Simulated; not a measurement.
All-electron atom: the dubnium ion Db3+ in [Rn] 5f13.5 6d2 7p0.5 (fractional occupations, a model configuration). Calculated with a radial shooting solver on a logarithmic mesh with Libxc functionals: scalar-relativistic Kohn-Sham, BLYP, spin-unpolarised, spherical densities, finite nucleus; Fermi nuclear charge, rms radius 5.96 fm (estimated from 0.836 A^(1/3) + 0.57 fm).

Unscreened Slater integrals over Kohn-Sham orbitals (eV).

integral,value
"F0(7p,7p)",7.3298
"F2(7p,7p)",4.0773
"F0(7p,6d)",8.6000
"F2(7p,6d)",3.4733
"G1(7p,6d)",1.8842
"G3(7p,6d)",1.5069
"F0(7p,5f)",9.4631
"F2(7p,5f)",1.6332
"G2(7p,5f)",0.42760
"G4(7p,5f)",0.38600
"F0(7p,6p)",9.0885
"F2(7p,6p)",2.4978
"G0(7p,6p)",0.45080
"G2(7p,6p)",0.63884
"F0(6d,6d)",12.225
"F2(6d,6d)",6.5657
"F4(6d,6d)",4.3978
"F0(6d,5f)",15.187
"F2(6d,5f)",4.5924
"F4(6d,5f)",2.3207
"G1(6d,5f)",1.9362
"G3(6d,5f)",1.6045
"G5(6d,5f)",1.2544
"F0(6d,6p)",14.100
"F2(6d,6p)",6.8337
"G1(6d,6p)",7.5496
"G3(6d,6p)",4.7505
"F0(5f,5f)",27.859
"F2(5f,5f)",14.006
"F4(5f,5f)",9.2364
"F6(5f,5f)",6.8204
"F0(5f,6p)",20.548
"F2(5f,6p)",8.5656
"G2(5f,6p)",4.7945
"G4(5f,6p)",3.6714
"F0(6p,6p)",17.712
"F2(6p,6p)",9.7180

Derived for the open shells (J is the average intra-shell exchange parameter used in DFT+U). 5f: F4/F2 = 0.659, F6/F2 = 0.487, J = (286 F2 + 195 F4 + 250 F6)/6435 = 1.167 eV. 6d: Racah B = F2/49 - 5 F4/441 = 0.08413 eV, C = 35 F4/441 = 0.3490 eV, C/B = 4.15, F4/F2 = 0.670, J = (F2 + F4)/14 = 0.7831 eV. 7p: J = F2/5 = 0.8155 eV.

Cost: the calculation behind this took 0.25 s of wall time on one thread (processor not recorded).
